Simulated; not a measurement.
A set of 12 reactions (group exchange), with CCSD(T)/CBS values in kJ/mol:

| reaction | ΔE |
| --- | --- |
| `C=C(C)B(F)Cl` + `OCS` → `FB(S)Cl` + `C=C(C)CO` | -70.5 |
| `CO[SiH](C)S` + `[SiH3]CS` → `CO[SiH]([SiH3])S` + `CCS` | 41.5 |
| `BO[SiH](C)F` + `SCCS` → `C[SiH](F)S` + `BOCCS` | 72.8 |
| `CC[SiH2][AlH2]` + `CN[SiH2][GaH2]` → `[AlH2][SiH2][SiH2][GaH2]` + `CCNC` | 58.2 |
| `FC([SiH3])[TeH]` + `NCF` → `NC(F)[TeH]` + `FC[SiH3]` | 30.0 |
| `O[B](F)[GeH2][SiH3]` + `[Cl][AlH][Cl]` → `[SiH3][Al]([Cl])[Cl]` + `O[B](F)[GeH3]` | 11.5 |
| `N#CC(O)S` + `N#[C][GeH]([F])[F]` → `N#[C][Ge]([F])([F])[C]#N` + `OCS` | -7.9 |
| `BO[SiH2][GeH2][F]` + `[CH3][SnH2][SiH3]` → `[BH2][SnH]([CH3])[SiH3]` + `O[SiH2][GeH2][F]` | 142.2 |
| `C[SiH2][AlH][CH2]O` + `CC(O)(F)F` → `[CH3][AlH][SiH2]C` + `OCC(O)(F)F` | -19.2 |
| `CO[SiH](C)S` + `FC(F)N[SiH3]` → `C[SiH](S)N[SiH3]` + `COC(F)F` | 25.4 |
| `BN[SiH2]NC` + `FCBr` → `BC(F)Br` + `CN[SiH2]N` | 116.8 |
| `[NH2][Zn][CH2]C=O` + `CCN` → `[NH2][Zn][NH2]` + `CCCC=O` | -49.6 |

Program: an electronic-structure code. Geometries: PBE0-D4/def2-TZVP. ΔE: electronic, gas phase. CBS: MP2 limit from def2 TZ/QZ plus the TZ coupled-cluster correction, frozen cores. This one scheme is used for every species. DFT in def2-TZVPP. B3LYP here is the variant with VWN-RPA as its local correlation; programs differ in this. Elements past krypton have def2 core potentials. For Br, Ga, Ge, Sn, Te outer-core shells are correlated without core-valence functions, which leaves a few kJ/mol of doubt a bond. Scalar relativity is left out up to krypton. One conformer a species, not always the lowest. Close contacts that the SMILES don't draw, and that count in the energies: Br···B 2.28 Å in `BC(F)Br`.

Problem. Give the mean, mean absolute and largest difference (level minus CCSD(T)/CBS, kJ/mol) for: r2SCAN-D4, B3LYP-D4, ωB97X-V, ωB97M-V, B2PLYP, PBE, r2SCAN, B3LYP, SCS-MP2/def2-TZVPP, CCSD/def2-TZVPP, CCSD(T)/def2-TZVPP, SCS-MP2/def2-QZVPP, HF/CBS(def2), MP2/CBS(def2). (Best estimate.)

Solution. Computed: 
```
             level  mean  mean absolute  largest
         r2SCAN-D4  -1.8            5.3     -9.5
          B3LYP-D4   1.6            4.3     10.0
           ωB97X-V   0.3            3.2      7.1
           ωB97M-V   2.0            3.4      7.3
            B2PLYP   1.5            3.2     10.3
               PBE  -4.4            9.4    -19.5
            r2SCAN  -1.9            5.5     -9.8
             B3LYP   1.4            5.6     11.9
SCS-MP2/def2-TZVPP   1.9            3.2      8.5
   CCSD/def2-TZVPP   0.1            2.5      6.9
CCSD(T)/def2-TZVPP  -0.8            2.5      5.2
SCS-MP2/def2-QZVPP   2.4            3.3      9.0
      HF/CBS(def2)   5.6            7.7     25.8
     MP2/CBS(def2)   1.8            3.0      7.8
```

The largest T1 diagnostic in the set is 0.016, for `[NH2][Zn][CH2]C=O` (customary mark 0.02).

CCSD(T)/CBS is a level of theory with its own doubt, and the functionals carry their triple-zeta basis error, so these figures describe this set and don't rank the functionals.

Wall times of runs on species here (4 to 14 atoms): PBE0-D4/def2-TZVPP single point (46 runs), 0.85 to 14 s each on 2 to 4 threads, plus one NVIDIA H100 GPU for 2 of the runs; B3LYP-D4/def2-TZVPP single point (46 runs), 1.1 to 20 s each on 2 to 4 threads, plus one NVIDIA H100 GPU for 2 of the runs; B97M-V/def2-TZVPP single point (30 runs), 2.3 to 26 s each on 2 to 4 threads; MP2/def2-QZVPP single point (41 runs), 3.7 to 96 s each on 2 to 4 threads, plus one NVIDIA H100 GPU for 3 of the runs; CCSD(T)/def2-QZVPP single point (3 runs), 18 to 34 s each on 2 to 4 threads, plus one NVIDIA H100 GPU for 2 of the runs; CCSD(T)/def2-TZVPP single point (44 runs), 2.4 s to 15 min each on 2 to 4 threads, plus one NVIDIA H100 GPU for 6 of the runs. They ran on various AMD EPYC, Arm Neoverse and Intel Xeon processors (where recorded). Some hosts and some GPUs were shared with other jobs. The program was a development build.
